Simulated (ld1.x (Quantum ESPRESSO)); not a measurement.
## Building the ultrasoft potential for tin (Sn) (PW91, scalar-relativistic).

ld1.x (Quantum ESPRESSO) 7.5 input, shortened:

```
&input
   title='Sn', zed=50., rel=1, dft='PW91', iswitch=3,
   config='[Kr] 4d10 5s2 5p1'
 /
 &inputp
   pseudotype=3, tm=.true., lloc=-1, rcloc=1.25,
   nlcc=.true.,
   which_augfun='PSQ', rmatch_augfun=1.40
 /
6
5S  1  0   2.00   0.00  1.45  1.65  0.0
5S  1  0   0.00  -0.35  1.45  1.65  0.0
5P  2  1   1.00   0.00  1.55  1.90  0.0
5P  2  1   0.00   0.20  1.55  1.90  0.0
4D  3  2  10.00   0.00  1.35  1.65  0.0
4D  3  2   0.00   0.35  1.35  1.65  0.0
 &test
   configts(1)='4d10 5s2 5p1'
 /
```

All-electron outer shells of the reference configuration (PW91, scalar-relativistic, ld1.x):

```tsv
shell	level (eV)	outermost node (bohr)	outermost maximum (bohr)
4p	-97.74	0.41	0.79
4d	-33.87	0.39	0.88
5s	-17.91	0.98	1.99
5p	-10.32	1.08	2.43
```

**Question.** Does the generator finish with these settings?

**Answer.** No. ld1.x (Quantum ESPRESSO) 7.5 stopped with "run_pseudo: Errors in PS-KS equation": the pseudo-atom solver did not find the valence states with the expected number of nodes, which is the usual sign of a ghost state. Before that it printed "Warning: n=1, l=0 expected 0 nodes, found 1".

Time and hardware: the calculation behind this lasted 0.8 s of wall time on one thread (processor not recorded).
